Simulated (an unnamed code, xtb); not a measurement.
Two structures of C3H3F2Li

Structure I is a singlet given by its coordinates and structure II is a singlet given by its coordinates. Both are isolated molecules in the gas phase, relaxed with BLYP-D3(BJ)/def2-SVP.

I (Å):

```csv
atom,x (Å),y (Å),z (Å)
C,1.3011,-0.0873,0.7637
C,0.3020,-0.8018,0.7757
C,-1.0151,-1.3088,0.4592
F,1.0003,1.8487,-0.8788
F,-1.6175,-0.4108,-0.5506
Li,-0.3340,0.9824,-0.9300
H,2.1922,0.5231,0.7732
H,-1.0073,-2.3127,-0.0095
H,-1.7167,-1.2975,1.3166
```

Close contacts (Å): C1–C2 1.23, C1–Li6 2.59, C2–C3 1.45, C2–Li6 2.55, C3–F5 1.48, F4–Li6 1.59, F5–Li6 1.93, C1–H7 1.08, C3–H8 1.11, C3–H9 1.11.

II (Å):

```xyz
9

C    -0.1690    0.6876   -1.2928
C    -0.6701    0.8057   -0.1848
C    -1.2462    0.9832    1.1315
F    -2.6033    3.3099    1.9242
F    -2.6705    0.5807    1.1022
Li   -3.6067    2.1381    1.5299
H     0.2770    0.5852   -2.2709
H    -1.3012    2.0515    1.4705
H    -0.7798    0.3272    1.8923
```

Close contacts (Å): C1–C2 1.22, C2–C3 1.45, C3–F5 1.48, F4–Li6 1.59, F5–Li6 1.87, C1–H7 1.08, C3–H8 1.12, C3–H9 1.11.

Energies in hartree; the thermal terms are from BLYP-D3(BJ)/def2-SVP harmonic frequencies (ideal gas, rigid rotor, one conformer each, 298.15 K, 1 atm) and include the zero-point energy:

|  | I | II |
| --- | --- | --- |
| E, CCSD(T)/def2-SVP | −322.238708 | −322.243267 |
| E, MP2/def2-SVP | −322.188635 | −322.193725 |
| E, MP2/def2-TZVPP | −322.824176 | −322.828388 |
| zero-point energy | 0.050608 | 0.051247 |
| H(298 K) − E | 0.059188 | 0.059472 |
| G(298 K) − E | 0.019027 | 0.019834 |

**Question.** Correct the CCSD(T) difference for the basis set by the MP2 change, then work out ΔE, ΔE₀, ΔH and ΔG for I → II in kcal/mol (1 Eh = 627.51 kcal/mol) and the equilibrium ratio [II]/[I].

**Answer.** 1. Differences II − I: CCSD(T) −0.004559, MP2 in the small set −0.005090, MP2 in the large set −0.004212 Eh.
2. ΔE = −0.004559 + (−0.004212 − (−0.005090)) = −0.003681 Eh = −2.31 kcal/mol.
3. ΔE₀ = ΔE + ΔZPE = −0.003681 + (+0.000639) Eh = −1.91 kcal/mol.
4. ΔH = ΔE + (+0.000284) Eh = −2.13 kcal/mol.
5. ΔG = ΔE + (+0.000807) Eh = −1.80 kcal/mol, so ΔS = (ΔH − ΔG)/T = −4.6 J/(mol K).
6. kT = 0.9442 mEh, so K = [II]/[I] = exp(−ΔG/kT) = exp(+3.04) ≈ 21.

Structure II is favoured at this temperature. An error of 1 kcal/mol in ΔG would change K by a factor of 5.4. Mirror images and further conformers aren't counted.

Other levels gave ΔE = −1.4 (BLYP-D3(BJ)/def2-SVP); −4.1 (HF/def2-SVP); −3.2 (MP2/def2-SVP); −2.9 (CCSD(T)/def2-SVP) kcal/mol. The correlated steps freeze 5 core orbitals; the last core shell of Li is correlated, in a basis made for valence electrons. Programs: unnamed code.

Run times: 14 timed runs behind this (inputs of 9 atoms) took 0.16 to 56 s of wall time each (median 4.2 s), on 2 threads of Arm Neoverse V1. The hosts were shared, and the unnamed code was a development build.
